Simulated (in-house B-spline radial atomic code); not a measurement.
# Ionising the radon ion Rn⁷⁺ with different functionals

Computed with an all-electron radial atomic-structure program (B-spline basis): scalar-relativistic (spin-free X2C) Hamiltonian, Fermi nucleus of rms radius 5.6915 fm, spin-polarised at highest spin, spherical fractional occupations for the functionals, the average over the highest-spin determinants for Hartree-Fock. The ionisation energy is the difference of two self-consistent energies, [Xe] 4f14 5d10 6s1 → [Xe] 4f14 5d10, without Breit or QED terms; ε is the level of the shell that loses the electron (its least bound occupied spin orbital). There is no spin-orbit coupling in this Hamiltonian.

```csv
method,rung,ΔSCF (eV),-ε(6s) (eV)
Hartree-Fock,Hartree-Fock,102.32,102.58
HF fractional,Hartree-Fock,102.32,102.58
LDA VWN5,LDA,105.83,99.36
LDA PW92,LDA,105.82,99.35
LDA exchange-only,LDA,104.37,97.98
PBE,GGA,105.26,98.80
PBEsol,GGA,105.28,98.90
BLYP,GGA,105.48,98.92
RPBE,GGA,105.05,98.60
PW91,GGA,105.42,98.95
BP86,GGA,105.27,98.94
AM05,GGA,?,?
OLYP,GGA,105.17,98.72
TPSS,meta-GGA,104.69,98.41
SCAN,meta-GGA,104.70,98.92
r2SCAN,meta-GGA,104.62,98.82
revTPSS,meta-GGA,104.59,98.39
PBE0,global hybrid,104.74,99.99
B3LYP,global hybrid,?,?
TPSSh,global hybrid,104.53,98.92
M06-2X,global hybrid,104.89,101.95
BHandHLYP,global hybrid,104.48,101.26
r2SCAN0,global hybrid,104.37,100.11
B97-1,global hybrid,104.60,99.53
HSE06,range-separated hybrid,104.74,99.57
wB97X,range-separated hybrid,104.01,102.14
CAM-B3LYP,range-separated hybrid,105.18,101.80
LC-wPBE,range-separated hybrid,104.80,103.07
```

**Question.** What does B3LYP give?

**Answer.** ΔSCF 105.24 eV, and -ε(6s) = 100.03 eV.

**Question.** What does AM05 give?

**Answer.** ΔSCF 105.27 eV, and -ε(6s) = 98.92 eV.

**Question.** Among the functionals, which spreads more, the ΔSCF values or the orbital energies?

**Answer.** The orbital energies: ΔSCF values span about 1.82 eV and the orbital energies 5.09 eV.

**Question.** How do they compare with the NIST value?

**Answer.** NIST lists 102 eV ± 2.1 (tabulated theory, ground level to ground level). Errors run from +0.32 to +3.83 eV; all lie within about twice that uncertainty, so the table can't rank the methods. Hartree-Fock also lacks correlation.

Time and hardware: 28 timed runs behind this took 0.35 to 2.7 s of wall time each (median 0.62 s), on one thread (processor not recorded).
